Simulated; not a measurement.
A run on C5H9BO4 (`CC1=CC(C)=[O+][B-](O)(O)O1`) with other settings.

```yaml
crystal:
  periodic: [false, false, false]
  atoms:
    - {symbol: C, position_ang: [1.695074, -2.040807, -0.706987]}
    - {symbol: C, position_ang: [0.821447, -0.931311, -0.240526]}
    - {symbol: C, position_ang: [-0.229941, -0.442363, -1.005624]}
    - {symbol: C, position_ang: [-1.097842, 0.471873, -0.421956]}
    - {symbol: C, position_ang: [-2.350342, 0.916579, -1.089221]}
    - {symbol: O, position_ang: [-0.885704, 0.960397, 0.737575]}
    - {symbol: B, position_ang: [0.495631, 0.864612, 1.427236]}
    - {symbol: O, position_ang: [0.347912, 0.842911, 2.820760]}
    - {symbol: O, position_ang: [1.302249, 1.904485, 0.939422]}
    - {symbol: O, position_ang: [1.079577, -0.476284, 0.923247]}
    - {symbol: H, position_ang: [1.359718, -2.455235, -1.655892]}
    - {symbol: H, position_ang: [1.723235, -2.825561, 0.051875]}
    - {symbol: H, position_ang: [2.714998, -1.662326, -0.815272]}
    - {symbol: H, position_ang: [-0.432310, -0.845927, -1.985607]}
    - {symbol: H, position_ang: [-2.281662, 1.990020, -1.284635]}
    - {symbol: H, position_ang: [-2.526182, 0.388399, -2.024492]}
    - {symbol: H, position_ang: [-3.195320, 0.767155, -0.413787]}
    - {symbol: H, position_ang: [-0.206055, 0.128630, 3.135059]}
    - {symbol: H, position_ang: [1.623515, 2.440553, 1.665326]}
basis:
  gaussian: {orbitals: 6-31G, nuclear_model: gaussian}
hamiltonian: {xc: {name: wB97X}}
output: {forces: true}
```

```sh
$ dft run in.yaml --threads 5 --pin off --events-out ev --progress --plain --max-ram 66560MiB --backend cpu
```

Output, abridged:

```
Functional definition: wB97X
1349 factors; integrals over basis functions are off by at most 2.1e-4 eV
497 factors; integrals over basis functions are off by at most 3.7e-6 eV
mean field evaluation 1: about -14181.6899 eV, gradient 7.3e1 eV
mean field evaluation 2: about -14183.5093 eV, gradient 7.1e1 eV
mean field evaluation 4: about -14191.8002 eV, gradient 3.5e0 eV
mean field evaluation 8: about -14192.0920 eV, gradient 1.5e-1 eV
mean field evaluation 16: about -14192.0921 eV, gradient 4.7e-4 eV
mean field -14192.09208778 eV, -521.5497644802 hartree, gradient 3.7e-5 eV, S^2 0.000000; 0 other end points of the search recorded, 0 dependent functions left out
reference -14192.09206007 eV, -521.5497634620 hartree; 38, 38 occupied and 70, 70 virtual orbitals, 1349 factors
Total energy: -14192.09206007 eV, -521.5497634620 hartree
Atom 0 at     1.695074    -2.040807    -0.706987 Å, force     0.120338    -0.084228    -0.015420 eV/Å
Atom 1 at     0.821447    -0.931311    -0.240526 Å, force    -0.075713    -0.833330    -1.633091 eV/Å
Atom 2 at    -0.229941    -0.442363    -1.005624 Å, force    -0.080518    -0.131041    -0.161612 eV/Å
Atom 3 at    -1.097842     0.471873    -0.421956 Å, force    -0.566696    -0.474448    -1.679045 eV/Å
Atom 4 at    -2.350342     0.916579    -1.089221 Å, force    -0.113661     0.086822    -0.037216 eV/Å
Atom 5 at    -0.885704     0.960397     0.737575 Å, force    -0.040086     0.443019     1.326797 eV/Å
Atom 6 at     0.495631     0.864612     1.427236 Å, force     0.233344     0.352829     0.285419 eV/Å
Atom 7 at     0.347912     0.842911     2.820760 Å, force     0.081171     0.154471     0.332461 eV/Å
Atom 8 at     1.302249     1.904485     0.939422 Å, force     0.154935     0.165149    -0.357649 eV/Å
Atom 9 at     1.079577    -0.476284     0.923247 Å, force     0.268934     0.218061     1.356515 eV/Å
Atom 10 at     1.359718    -2.455235    -1.655892 Å, force    -0.009908    -0.036863    -0.056411 eV/Å
Atom 11 at     1.723235    -2.825561     0.051875 Å, force     0.006544    -0.062851     0.024020 eV/Å
Atom 12 at     2.714998    -1.662326    -0.815272 Å, force     0.060629    -0.010106    -0.025246 eV/Å
Atom 13 at    -0.432310    -0.845927    -1.985607 Å, force     0.009633     0.010401    -0.024088 eV/Å
Atom 14 at    -2.281662     1.990020    -1.284635 Å, force    -0.024328     0.052121    -0.033446 eV/Å
Atom 15 at    -2.526182     0.388399    -2.024492 Å, force    -0.025092    -0.025669    -0.057960 eV/Å
Atom 16 at    -3.195320     0.767155    -0.413787 Å, force    -0.064802    -0.011130     0.017231 eV/Å
Atom 17 at    -0.206055     0.128630     3.135059 Å, force    -0.281320    -0.320082     0.491379 eV/Å
Atom 18 at     1.623515     2.440553     1.665326 Å, force     0.346596     0.506877     0.247362 eV/Å
Dipole moment:    -0.452889    -0.703976    -0.669474 e Å
```

It took 5.5 s on 5 threads of an AMD EPYC 7R13 on a shared host, with 0.46 GiB of host memory at the peak.
